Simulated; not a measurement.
A set of 12 reactions (substitution), with CCSD(T)/CBS values in kJ/mol:

```json
{"reaction": "`NBC1C=C1` + HI → `IC1C=C1` + `BN`", "ΔE": "30.1"}
{"reaction": "`C=C([SiH3])C=S` + NH₃ → `C=C(N)[SiH3]` + `C=S`", "ΔE": "48.1"}
{"reaction": "`CSCS[SiH3]` + CH₃OH → `COCS[SiH3]` + CH₃SH", "ΔE": "28.2"}
{"reaction": "`BN(C)[SiH2][SiH3]` + `O[Si]1(F)CO1` → `CO[Si]1(F)CO1` + `BN[SiH2][SiH3]`", "ΔE": "31.2"}
{"reaction": "`CN(C)[SiH](O)O` + `NO` → `CON` + `CN[SiH](O)O`", "ΔE": "11.7"}
{"reaction": "`CB[CH2][GaH2]` + H₂S → `S[CH2][GaH2]` + `BC`", "ΔE": "83.1"}
{"reaction": "`CC(F)Cl` + HCl → `FC(Cl)Cl` + CH₄", "ΔE": "44.8"}
{"reaction": "`N=COCF` + `C#CO` → `C#COC=N` + `OCF`", "ΔE": "-15.8"}
{"reaction": "`CSCS[SiH3]` + `N[Si](N)(F)F` → `CN[Si](N)(F)F` + `[SiH3]SCS`", "ΔE": "45.4"}
{"reaction": "`C=C=C[SiH2]C` + `[SiH3]N[AsH2]` → `C[AsH]N[SiH3]` + `C=C=C[SiH3]`", "ΔE": "21.4"}
{"reaction": "`CNCSC` + `[NH2][GeH]([F])[Cl]` → `C[NH][GeH]([F])[Cl]` + `CNCS`", "ΔE": "44.0"}
{"reaction": "`C/N=C(/O)C#N` + `OCO` → `N#COCO` + `C/N=C/O`", "ΔE": "64.2"}
```

Calculated with an electronic-structure code (gas phase, PBE0-D4/def2-TZVP geometries, no zero-point term in ΔE). CCSD(T)/CBS is the MP2 limit (def2-TZVPP, def2-QZVPP) plus CCSD(T) − MP2 in def2-TZVPP, frozen cores. This one scheme is used for every species. Double bonds are as drawn, so ΔE can hold a change between cis and trans. Functionals use def2-TZVPP. B3LYP here is the variant with VWN-RPA as its local correlation; programs differ in this. Elements past krypton have def2 core potentials. For As, Ga, Ge, I outer-core shells are correlated without core-valence functions, which leaves a few kJ/mol of doubt a bond. Scalar relativity is left out up to krypton. Each species was taken in one conformer, which may not be the lowest. Close contacts that the SMILES don't draw, and that count in the energies: Ga···S 2.62 Å in `S[CH2][GaH2]`.

Q: Give the mean, mean absolute and largest difference (level minus CCSD(T)/CBS, kJ/mol) for: PBE-D4, r2SCAN-D4, PBE0-D4, B3LYP-D4, ωB97X-V, ωB97M-V, r2SCAN, PBE0, B3LYP, HF/def2-TZVPP, SCS-MP2/def2-TZVPP, CCSD/def2-TZVPP, SCS-MP2/def2-QZVPP, CCSD/CBS(def2). (An estimate is asked.)

A: The calculation gave: 
| level | mean | mean absolute | largest |
| --- | --- | --- | --- |
| PBE-D4 | -3.0 | 3.5 | -12.5 |
| r2SCAN-D4 | -2.5 | 4.2 | -11.3 |
| PBE0-D4 | -1.4 | 2.9 | -11.1 |
| B3LYP-D4 | -3.9 | 4.5 | -11.1 |
| ωB97X-V | -3.3 | 4.7 | -12.3 |
| ωB97M-V | -1.5 | 3.7 | -8.5 |
| r2SCAN | -3.0 | 4.6 | -11.9 |
| PBE0 | -3.0 | 4.3 | -12.9 |
| B3LYP | -6.8 | 7.5 | -14.8 |
| HF/def2-TZVPP | -7.9 | 11.6 | -22.6 |
| SCS-MP2/def2-TZVPP | -1.6 | 1.7 | -4.4 |
| CCSD/def2-TZVPP | -1.5 | 4.7 | -9.5 |
| SCS-MP2/def2-QZVPP | -1.0 | 1.3 | -4.2 |
| CCSD/CBS(def2) | -0.6 | 2.2 | -3.8 |

The largest T1 diagnostic in the set is 0.016, for `C=S` (customary mark 0.02).

CCSD(T)/CBS is a level of theory with its own doubt, and the functionals carry their triple-zeta basis error, so these figures describe this set and don't rank the functionals.

Wall-clock times of runs on species here (2 to 15 atoms): PBE-D4/def2-TZVPP single point (47 runs), 0.2 to 11 s each on 2 to 4 threads, plus one NVIDIA H100 GPU for one of the runs; B3LYP-D4/def2-TZVPP single point (47 runs), 0.25 to 19 s each on 2 to 4 threads, plus one NVIDIA H100 GPU for one of the runs; B97M-V/def2-TZVPP single point (36 runs), 0.55 to 23 s each on 2 to 4 threads; wB97M-V/def2-TZVPP single point (47 runs), 0.7 to 32 s each on 2 to 4 threads, plus one NVIDIA H100 GPU for one of the runs; PBE0-D4/def2-TZVP relaxation (47 runs), 0.6 s to 1.9 min each on 2 to 4 threads, plus one NVIDIA H100 GPU for 2 of the runs; PBE0-D4/def2-TZVP vibrational analysis (36 runs), 1.5 s to 6.4 min each on 2 to 4 threads, plus one NVIDIA H100 GPU for one of the runs. They ran on various AMD EPYC, Arm Neoverse and Intel Xeon processors (where recorded). Some hosts and some GPUs were shared, so the times are rough. The program was a development build.
